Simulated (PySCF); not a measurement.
Isomers of C6H8F2O, one GFN2-xTB conformer each. Single-point energies are computed at PBE0/pcSseg-1 (PySCF, gas phase, no added dispersion term), electronic only.

Task: Rank them by PBE0/pcSseg-1 energy, lowest first (kcal/mol).
A. `[F:1][CH:2]([F:3])[C@:4]12[CH2:5][O:6][C@H:7]([CH2:8]1)[CH2:9]2` with F1–C2–C4–C5 -59°
B. `[O:1]=[C:2]=[C:3]([CH2:4][F:5])[CH2:6][CH2:7][CH2:8][F:9]` with C2–C3–C4–F5 -92°, C2–C3–C6–C7 101°, C3–C6–C7–C8 177°, C6–C7–C8–F9 63°
C. `[CH3:1]/[C:2](=[CH:3]\[CH:4]([F:5])[F:6])[CH2:7][CH:8]=[O:9]` with C2–C3–C4–F5 -176°, C1–C2–C7–C8 70°, C2–C7–C8–O9 -4°

Result: C (0.0), B (6.8), A (8.7).

As drawn, the lowest has a C=O bond and a C=C bond outside aromatic rings, which the highest lacks; the highest has a four-membered ring and a quaternary carbon, which the lowest lacks. Neighbours under 2.5 kcal/mol apart (O=C=C(CF)CCCF and FC(F)[C@]12CO[C@H](C1)C2) can change places with a better method, another conformer or zero-point energy. GFN2-xTB itself gives, in the same order: 13.9, 9.2, 0.0. GFN2-xTB puts FC(F)[C@]12CO[C@H](C1)C2 lowest instead; measured from each level's own lowest isomer, the values differ by up to 13.9 kcal/mol (C/C(=C\C(F)F)CC=O: 13.9 against 0.0).

Task: Which frontier levels, dipoles and rotational constants go with these structures?

Result: 
| SMILES | HOMO (eV, PBE0/pcSseg-1) | LUMO (eV) | dipole (D) | A, B, C (MHz) |
| --- | --- | --- | --- | --- |
| C/C(=C\C(F)F)CC=O | -7.51 | -0.95 | 3.07 | 3307, 775.0, 719.2 |
| O=C=C(CF)CCCF | -7.02 | -1.18 | 2.38 | 2111, 866.2, 666.8 |
| FC(F)[C@]12CO[C@H](C1)C2 | -7.29 | 1.38 | 2.47 | 3218, 1237, 1203 |

Cost: 3 timed runs behind this (PBE0/pcSseg-1 NMR shielding; inputs of 17 atoms) took 23 to 65 s of wall time each, on one thread of various Arm Neoverse processors. The hosts were shared, so the times are rough.
